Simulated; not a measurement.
Dy3+, configuration [Kr] 4d10 4f9 5s1 5p6 6s1 (not the ground configuration). Calculated with a radial shooting solver on a logarithmic mesh with Libxc functionals: non-relativistic Kohn-Sham, LDA (Slater exchange, Perdew-Wang correlation), spin-unpolarised, spherical densities, point nucleus; relativity is left out, which matters for an element this heavy.

X-ray form factor f0, the Fourier transform of the density (f0(0) = 63):

sin(theta)/lambda (1/angstrom),f0 (electrons)
0.05,62.239
0.1,60.195
0.15,57.373
0.2,54.215
0.25,50.979
0.3,47.803
0.4,41.948
0.5,36.954
0.6,32.737
0.8,26.055
1,21.336
1.25,17.621
1.5,15.272
2,11.677

Timing: the run behind this took 0.12 s of wall time on one thread (processor not recorded).
